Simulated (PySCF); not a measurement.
SMILES C[N]([SiH2]C)[Al]([CH3])[CH3] (C4H14AlNSi), GFN2-xTB optimised geometry.

```
21

Si     2.04    -1.33     0.25
C      3.21    -1.03     1.73
N      0.99     0.03     0.00
C      1.66     1.31    -0.22
Al    -0.84     0.03     0.00
C     -1.81     1.78     0.00
C     -1.80    -1.71     0.00
H      2.87    -1.53    -0.95
H      1.17    -2.48     0.51
H      2.66    -0.75     2.62
H      3.92    -0.23     1.52
H      3.78    -1.92     1.95
H      2.27     1.60     0.64
H      0.92     2.10    -0.39
H      2.31     1.27    -1.10
H     -1.73     2.32    -0.95
H     -1.46     2.48     0.77
H     -2.87     1.61     0.18
H     -1.72    -2.23     0.96
H     -1.42    -2.40    -0.75
H     -2.87    -1.57    -0.20
```

Density from PBE0/def2-SVP run with PySCF 2.14.0 at that geometry.

Minimum of the electron density along straight lines between bonded atoms, close to the bond critical point (lines longer than 1.1 times the sum of covalent radii, or with two minima, are not listed):

```csv
bond,length / Å,ρ at the minimum / e bohr⁻³,∇²ρ there / e bohr⁻⁵,position (fraction from the first atom)
Si1–C2,1.904,0.111,0.32,0.38
Si1–N3,1.739,0.121,0.70,0.40
N3–C4,1.463,0.259,-0.68,0.60
N3–Al5,1.829,0.085,0.57,0.59
Al5–C6,1.997,0.078,0.29,0.40
Al5–C7,1.989,0.079,0.31,0.40
Si1–H8,1.476,0.115,0.31,0.49
Si1–H9,1.466,0.117,0.33,0.49
C2–H10,1.087,0.271,-0.96,0.62
C2–H11,1.086,0.271,-0.96,0.62
C2–H12,1.086,0.271,-0.96,0.62
C4–H13,1.093,0.277,-1.02,0.63
C4–H14,1.092,0.278,-1.03,0.63
C4–H15,1.094,0.277,-1.02,0.63
C6–H16,1.095,0.263,-0.90,0.62
C6–H17,1.095,0.264,-0.91,0.62
C6–H18,1.095,0.265,-0.91,0.62
C7–H19,1.094,0.264,-0.91,0.62
C7–H20,1.094,0.265,-0.92,0.62
C7–H21,1.094,0.265,-0.91,0.62
```
